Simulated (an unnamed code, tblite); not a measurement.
Series AsH2X: vertical triplet (eV) at several levels, gas phase, relaxed structures; the unnamed code, xTB through tblite. xTB has no spin-polarisation term. The structures are stationary points that may keep the symmetry of their start.

| species | state | geometry | GFN1-xTB | GFN2-xTB | PBE-D4/def2-TZVP | r2SCAN-D4/def2-TZVP | PBE0-D4/def2-TZVP |
| --- | --- | --- | --- | --- | --- | --- | --- |
| AsH2(SiH3) (SiAsH5) | singlet | r2SCAN-D4/def2-TZVP | 5.06 | 4.88 | 5.42 | 5.50 | 5.51 |
| AsH2Me (CH5As) | singlet | PBE0-D4/def2-TZVP | 6.05 | 6.30 | 5.40 | 5.46 | 5.48 |
| AsH2(SMe) (CH5AsS) | singlet | PBE0-D4/def2-TZVP | 5.26 | 4.77 | 4.17 | 4.22 | 4.30 |
| AsH2(OMe) (CH5AsO) | singlet | B3LYP-D4/def2-TZVP | 5.87 | 6.06 | 4.09 | 4.17 | 4.26 |
| AsH2Et (C2H7As) | singlet | PBE0-D4/def2-SVP | 5.90 | 6.23 | 5.25 | 5.32 | 5.35 |
| AsH2(OEt) (C2H7AsO) | singlet | r2SCAN-D4/def2-SVP | 5.84 | 6.04 | 4.15 | 4.23 | 4.32 |
| AsH2(NMe2) (C2H8AsN) | singlet | B3LYP-D4/def2-SVP | 5.37 | 5.70 | 4.47 | 4.50 | 4.64 |
| AsH2(iPr) (C3H9As) | singlet | r2SCAN-D4/def2-SVP | 5.66 | 6.10 | 5.10 | 5.17 | 5.21 |
| AsH2(SiMe3) (C3H11AsSi) | singlet | PBE-D4/def2-SVP | 4.99 | 4.91 | 5.26 | 5.36 | 5.41 |
| AsH2(tBu) (C4H11As) | singlet | PBE-D4/def2-SVP | 5.42 | 5.80 | 4.94 | 5.00 | 5.06 |

Over the 10 species that have every level, the mean is 5.54 at GFN1-xTB, 5.68 at GFN2-xTB, 4.82 at PBE-D4/def2-TZVP, 4.89 at r2SCAN-D4/def2-TZVP, 4.95 at PBE0-D4/def2-TZVP.

Timing: B3LYP-D4/def2-SVP relaxation in the unnamed code (12 atoms), 16 s on 4 threads. Each time covers all that its run computed. The hosts were shared with other jobs. The unnamed code was a development build.
